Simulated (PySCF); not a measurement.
Identify the unknown among the candidates.

All candidates are C7H13NSi.

| technique | computed result |
| --- | --- |
| Dipole | 1.93 D [PBE0/pcSseg-1] |
| NMR, other nuclei | isotropic shieldings of nuclei other than C and H, by class: 241 (1 N), 450 (1 Si) ppm [GIAO PBE0/pcSseg-1] |
| Rotational structure | rotational constants A, B, C: 1.648, 0.867, 0.677 GHz [GFN2-xTB] |
| 1H NMR | chemical shifts (computed TMS as zero) by class: 2.73 (6 H), 2.05 (3 H), 0.86 (2 H), 0.56 (2 H) ppm [GIAO PBE0/pcSseg-1] |
| 13C NMR | chemical shifts (computed TMS as zero) by class: 113.3 (1 C), 81.5 (1 C), 44.1 (2 C), 6.0 (1 C), 5.1 (2 C) ppm [GIAO PBE0/pcSseg-1] |

Electronic properties: PySCF, gas phase, density fitting. Levels stand in brackets. The structure is a single GFN2-xTB conformer in the gas phase; no vibrational or solvent corrections. GFN2-xTB frequencies show an imaginary mode (28i cm⁻¹), so this geometry is no minimum at that level. NMR values are class means; diastereotopic atoms form classes of their own.

Question: Which candidate is it?
A. `C=CCC1([SiH2]N=C)CC1`
B. `CC#C[Si]1(N(C)C)CC1`
C. `C/N=C\C/C(C)=C1/C[SiH2]1`
D. `C#C[C@@](C)(C[SiH2]C)N=C`
E. `CC#C[C@@H]1C[Si@H]1N(C)C`

Answer: B. It is `CC#C[Si]1(N(C)C)CC1`. Numbering: `[CH3:1][C:2]#[C:3][Si:4]1([N:5]([CH3:6])[CH3:7])[CH2:8][CH2:9]1`. Its formula, C7H13NSi, gives 3 degrees of unsaturation: 1 ring and 2 π bonds in the structure found. 7 carbons fall into 5 classes; from least to most shielded: alkyne carbon [C2] (113.3 ppm), alkyne carbon [C3] (81.5 ppm), N-methyl carbon [C6/C7] (44.1 ppm, 2 C), propargylic carbon [C1] (6.0 ppm), ring sp3 carbon bound to silicon [C8/C9] (5.1 ppm, 2 C). Hydrogen classes from least to most shielded: 6 H on 2 N-methyl carbons, C6/C7 (2.73 ppm, a mean of values up to 0.5 ppm apart in this geometry), 3 H on a propargylic carbon, C1 (2.05 ppm), 2 H on 2 like atoms (sp3 carbon bound to silicon), C8/C9 (0.86 ppm), 2 H on 2 like atoms (sp3 carbon bound to silicon), C8/C9 (0.56 ppm). The other shieldings belong to: 241 ppm, silicon-bound nitrogen [N5]; 450 ppm, four-coordinate silicon [Si4]. By its constants the optimised geometry is an asymmetric top.

The others, at the same levels:
- `C#C[C@@](C)(C[SiH2]C)N=C` fails: it has 7 carbon classes against 5; its computed 13C shifts are 151.0 (1 C), 93.2 (1 C), 76.9 (1 C), 58.1 (1 C), 33.4 (1 C), 28.0 (1 C), -4.3 (1 C) ppm, 1H shifts are 7.60 (1 H), 7.40 (1 H), 4.85 (1 H), 4.21 (1 H), 1.71 (1 H), 1.54 (3 H), 1.49 (1 H), 1.11 (1 H), -0.04 (3 H) ppm and rotational constant A is 1.882 GHz (against 1.648 GHz).
- `CC#C[C@@H]1C[Si@H]1N(C)C` fails: it has 6 carbon classes against 5; its computed 13C shifts are 88.7 (1 C), 76.8 (1 C), 43.8 (2 C), 12.2 (1 C), 6.2 (1 C), 5.3 (1 C) ppm, 1H shifts are 4.18 (1 H), 2.65 (6 H), 1.92 (3 H), 1.79 (1 H), 1.26 (1 H), 0.44 (1 H) ppm and rotational constant A is 3.729 GHz (against 1.648 GHz).
- `C/N=C\C/C(C)=C1/C[SiH2]1` fails: it has 7 carbon classes against 5; its computed 13C shifts are 168.6 (1 C), 153.7 (1 C), 130.3 (1 C), 44.6 (1 C), 41.6 (1 C), 24.8 (1 C), 0.5 (1 C) ppm, 1H shifts are 7.43 (1 H), 3.62 (3 H), 3.26 (2 H), 3.13 (2 H), 2.14 (3 H), 1.19 (2 H) ppm and rotational constant A is 2.482 GHz (against 1.648 GHz).
- `C=CCC1([SiH2]N=C)CC1` fails: it has 6 carbon classes against 5; its computed 13C shifts are 172.7 (1 C), 147.9 (1 C), 121.5 (1 C), 48.2 (1 C), 10.8 (2 C), 5.7 (1 C) ppm, 1H shifts are 8.70 (1 H), 8.61 (1 H), 6.22 (1 H), 5.42 (1 H), 5.25 (1 H), 5.14 (2 H), 2.17 (2 H), 0.52 (2 H), 0.30 (2 H) ppm and rotational constant A is 2.185 GHz (against 1.648 GHz).

Each candidate is one conformer, not necessarily the lowest. The conformers computed, where there is a choice (atom-mapped SMILES and torsion angles):
- `[CH3:1][C:2]#[C:3][Si:4]1([N:5]([CH3:6])[CH3:7])[CH2:8][CH2:9]1`: C3–Si4–N5–C6 -74°
- `[CH:1]#[C:2][C@@:3]([CH3:4])([CH2:5][SiH2:6][CH3:7])[N:8]=[CH2:9]`: C2–C3–C5–Si6 79°, C3–C5–Si6–C7 -162°, C2–C3–N8–C9 116°
- `[CH3:1][C:2]#[C:3][C@@H:4]1[CH2:5][Si@H:6]1[N:7]([CH3:8])[CH3:9]`: C5–Si6–N7–C8 137°
- `[CH3:1]/[N:2]=[CH:3]\[CH2:4]/[C:5]([CH3:6])=[C:7]1/[CH2:8][SiH2:9]1`: N2–C3–C4–C5 -168°, C3–C4–C5–C6 75°
- `[CH2:1]=[CH:2][CH2:3][C:4]1([SiH2:5][N:6]=[CH2:7])[CH2:8][CH2:9]1`: C1–C2–C3–C4 -117°, C2–C3–C4–Si5 65°, C3–C4–Si5–N6 168°, C4–Si5–N6–C7 119°

Cost: 5 timed runs behind this (PBE0/pcSseg-1 NMR shielding; inputs of 22 atoms) needed 48 s to 2 min of wall time each (median 1.7 min), on one thread of Arm Neoverse N1 or Intel Xeon at 2.5 GHz (where recorded). Some hosts were shared, so the times are rough.
